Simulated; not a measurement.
[Cu(CO)2]+ (CuC2O2⁺). Charge 1, multiplicity 1. Geometry B3LYP-D4/def2-SVP, basis def2-TZVP.

```json
{"run": "A", "HOMO (eV)": "-14.13", "LUMO (eV)": "-8.18"}
{"run": "B", "HOMO (eV)": "-17.01", "LUMO (eV)": "-5.45"}
{"run": "C", "HOMO (eV)": "-14.35", "LUMO (eV)": "-8.11"}
{"run": "D", "HOMO (eV)": "-14.54", "LUMO (eV)": "-7.79"}
{"run": "E", "HOMO (eV)": "-14.69", "LUMO (eV)": "-7.68"}
{"run": "F", "HOMO (eV)": "-17.26", "LUMO (eV)": "-5.38"}
```

LC-ωPBE has ω = 0.4 bohr⁻¹. B3LYP takes the VWN-RPA correlation. HSE06 is defined as in plane-wave codes, on full-range PBE exchange.

The runs used B3LYP, HSE06, LC-ωPBE, PBE0, r2SCAN0, ωB97X-V. Estimate which is which.

A HSE06 (range-separated); B ωB97X-V (range-separated); C B3LYP (20 % exact exchange); D PBE0 (25 % exact exchange); E r2SCAN0 (25 % exact exchange); F LC-ωPBE (range-separated). Exact exchange lowers occupied and raises empty levels; among semilocal functionals meta-GGAs tend to open the gap a little, and such runs are hard to tell apart. The gap grows from 5.95 eV (HSE06) to 11.89 eV (LC-ωPBE).

Cost: 6 timed runs behind this (inputs of 5 atoms) took 1.5 to 4.5 s of wall time each (median 1.7 s), on 4 threads of Arm Neoverse V1. For example: LC-wPBE/def2-TZVP single point, 1.5 s; wB97X-V/def2-TZVP single point, 4.5 s. This isn't a like-for-like benchmark. The hosts were shared, so the times are rough. The program was a development build.
